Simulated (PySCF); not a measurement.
Predicted microwave data (CAM-B3LYP/def2-SVPD in PySCF (dipole) on a GFN2-xTB geometry, gas phase) for one isomer of C5H3F3O:

* Rotational constants: A = 3310, B = 1053, C = 799.0 MHz
* Dipole components: |μa| = 1.56 D, |μb| = 1.66 D, |μc| = 0.00 D
* Inertial defect: 0.00 u·Å²
* κ: -0.80

Question: Which structure is it? (One computed conformer of each.)
A. `[F:1][C:2]1=[CH:3][C@H:4]([F:5])[C:6]([F:7])=[CH:8][O:9]1` with C2–C3–C4–F5 102°, C3–C4–C6–F7 -166°, C6–C8–O9–C2 -6°, F1–C2–O9–C8 -172°
B. `CC#CC(=O)C(F)(F)F`
C. `[CH2:1]=[CH:2][C:3](=[O:4])[C:5]([F:6])=[C:7]([F:8])[F:9]` with C1–C2–C3–O4 0°, C2–C3–C5–F6 0°

Answer: C. It is C=CC(=O)C(F)=C(F)F, an asymmetric top, point group Cs. The candidates at the same level (rigid rotor, commonest isotopes):

```csv
SMILES,A (MHz),B (MHz),C (MHz),μa (D),μb (D),μc (D),Δ (u·Å²),point group,rotor
CC#CC(=O)C(F)(F)F,2886,1003,860.3,4.54,1.62,0.01,-91.42,near Cs,asymmetric top
C=CC(=O)C(F)=C(F)F,3310,1053,799.0,1.56,1.66,0.00,0.00,Cs,asymmetric top
FC1=C[C@H](F)C(F)=CO1,2894,1302,971.7,0.49,0.81,1.39,-42.74,C1,asymmetric top
```

`FC1=C[C@H](F)C(F)=CO1` has B 24 % too high; `CC#CC(=O)C(F)(F)F` has A 13 % too low. In the right answer the mirror of this Cs structure is the ab plane, so μc vanishes by symmetry (the 0.01 D computed is a residue). No structure here is proved a minimum.

Cost: 3 timed runs behind this (TDDFT CAM-B3LYP/def2-SVPD; inputs of 12 atoms) took 42 s to 3 min of wall time each, on one thread of Intel Xeon at 2.5 GHz (where recorded). Some hosts were shared with other jobs.
